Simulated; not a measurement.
## A basis-limit estimate, worked out

An elementary step of C2H9NSi, singlet (C₂H₉NSi (CN[SiH2]C) → CH₄Si ([CH2][SiH2]) + CH₅N ([CH3][NH2]) (still joined by a long Si–N bond); bonds formed: N2–H5; bonds broken: C4–H5; bonds weakened to dative contacts: Si1–N2). “Start” is the structure reached by relaxing down from the saddle towards the reactants; PBE0-D4/def2-TZVP structures. The saddle:

Si1  (-1.248, 0.249, 0.163)
N2  (0.619, 0.540, 0.180)
C3  (1.507, -0.367, 0.901)
C4  (-1.162, -0.246, -1.547)
H5  (0.339, 0.190, -0.939)
H6  (-1.437, -0.747, 1.254)
H7  (-1.789, 1.571, 0.587)
H8  (0.917, 1.508, 0.252)
H9  (1.216, -1.394, 0.668)
H10  (2.544, -0.227, 0.590)
H11  (1.437, -0.231, 1.982)
H12  (-1.564, 0.437, -2.294)
H13  (-1.378, -1.283, -1.798)
(Å)

Computed with an electronic-structure code (basis: def2-TZVPP and def2-QZVPP); correlated methods freeze the cores.

Energies in eV:

| quantity | saddle | start |
| --- | --- | --- |
| Hartree–Fock, triple zeta (X = 3) | -11546.50316 | -11549.85588 |
| Hartree–Fock, quadruple zeta (X = 4) | -11546.93633 | -11550.29570 |
| MP2 correlation, X = 3 | -19.69373 | -19.03312 |
| MP2 correlation, X = 4 | -20.97665 | -20.31051 |
| CCSD(T) correlation, X = 3 | -21.79217 | -21.17828 |

Q: Work out the barrier at the basis limit: extrapolate Hartree–Fock as E(X) = E∞ + A exp(−7.88 √X) and the MP2 correlation as E(X) = E∞ + B X^−2.97 (the exponents that Neese and Valeev fitted for def2-TZVPP and QZVPP), then add CCSD(T) − MP2 in triple zeta.

A: Each step is linear, so take the differences first (saddle − start): Hartree–Fock 3.35272 (X = 3) and 3.35937 (X = 4); MP2 correlation -0.66061 and -0.66614; CCSD(T) correlation -0.61389.
Two points give E∞ = E(4) + w [E(4) − E(3)], with w = 1/(exp(7.88 (2 − √3)) − 1) = 0.1377 for Hartree–Fock and w = 1/((4/3)^2.97 − 1) = 0.7407 for the correlation.
Hartree–Fock: 3.35937 + 0.1377 × 0.00665 = 3.3603 eV.
MP2 correlation: -0.66614 + 0.7407 × (-0.00553) = -0.6702 eV.
CCSD(T) − MP2: -0.61389 − (-0.66061) = 0.0467 eV.
Sum: 3.3603 + (-0.6702) + 0.0467 = 2.7368 eV, or 63.11 kcal/mol. Plain CCSD(T) in triple zeta gives 2.7388 eV, so the larger basis shifts the result by -0.0020 eV.

T1 diagnostic: at most 0.013.

Labels in which every atom is bracketed show which atoms are joined, not bond orders.

For scale, one of the runs: CCSD(T)/def2-TZVPP, 261 basis functions, launched by `dft run in.yaml --threads 4 --pin off --events-out ev --progress --plain --max-ram 9574MiB`. Hardware: 4 CPU threads of an Arm Neoverse V2, shared host. Wall time 2.1 min; peak host memory 6.2 GiB.
